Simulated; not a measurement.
Reactions of CH$_{9}$AlSi$_{2}$ (`C[SiH]([AlH2])[SiH3]`).

Program: an electronic-structure code. Geometries: PBE0-D4/def2-TZVP. ΔE: electronic, gas phase. CBS: MP2 limit from def2 TZ/QZ plus the TZ coupled-cluster correction, frozen cores. This one scheme is used for every species, atoms too. For atomizations the MP2-based limit and the directly extrapolated one differ by several kJ/mol either way, and by 10 to 25 for some Ge, Se and Sn compounds, so smaller differences from it don't rank the levels. DFT in def2-TZVPP. B3LYP here is the variant with VWN-RPA as its local correlation; programs differ in this. No spin–orbit coupling; open shells (•) take unrestricted orbitals. Spin–orbit coupling would lower the free atoms: a little for Al, C, Si. One conformer a species, not always the lowest. Close contacts that the SMILES don't draw, and that count in the energies: H···Al 2.00 Å in `C[SiH]([AlH2])N[SiH3]`; Cl···Al 2.56 Å in `[AlH2][SiH]([SiH3])CCl`.

```csv
reaction,B2PLYP (kJ/mol),CCSD/CBS(def2) (kJ/mol),B3LYP-D4 (kJ/mol)
`C[SiH]([AlH2])[SiH3]` + `N[SiH3]` → `C[SiH]([AlH2])N[SiH3]` + SiH₄,-59,-61,-61
`C[SiH]([AlH2])[SiH3]` + `[NH2][AlH2]` → `C[SiH]([SiH3])[NH][AlH2]` + `[AlH3]`,-46,-46,-46
`C[SiH]([AlH2])[SiH3]` + `CCl` → `[AlH2][SiH]([SiH3])CCl` + CH₄,-18,-19,-21
`C[SiH]([AlH2])[SiH3]` + H–F → `C[SiH](F)[SiH3]` + `[AlH3]`,-131,-123,-125
`C[SiH]([AlH2])[SiH3]` + `[SiH3][SiH2]S` → `CS[SiH2][SiH3]` + `[AlH2][SiH2][SiH3]`,42,43,41
`C[SiH]([AlH2])[SiH3]` + NH₃ → `C[SiH](N)[AlH2]` + SiH₄,-34,-31,-29
`C[SiH]([AlH2])[SiH3]` + HCl → `C[SiH]([AlH2])Cl` + SiH₄,-96,-93,-91
`C[SiH]([AlH2])[SiH3]` + NH₃ → `N[SiH]([AlH2])[SiH3]` + CH₄,-39,-36,-39
`C[SiH]([AlH2])[SiH3]` → `[AlH2][SiH2]C[SiH3]`,0,-4,0
`C[SiH]([AlH2])[SiH3]` → Al• + C• + 9 H• + 2 Si•,3878,3910,3936
```

(1) Give the CCSD(T)/CBS values in the same order. (An estimate is asked.)

Largest T1 diagnostic: 0.018, for Al•.

## Answers

(1) The program gave: -62, -45, -24, -118, 43, -28, -90, -35, -5, 3944 kJ/mol.

Wall-clock times of runs on species here (2 to 15 atoms): PBE0-D4/def2-TZVPP single point (21 runs), 0.15 to 5.5 s each on 2 to 4 threads, plus one NVIDIA H100 GPU for 2 of the runs; PBE0-D4/def2-TZVP vibrational analysis (15 runs), 1.2 s to 3.5 min each on 2 to 4 threads. They ran on various AMD EPYC, Arm Neoverse and Intel Xeon processors (where recorded). Some hosts and some GPUs were shared, and the program was a development build.
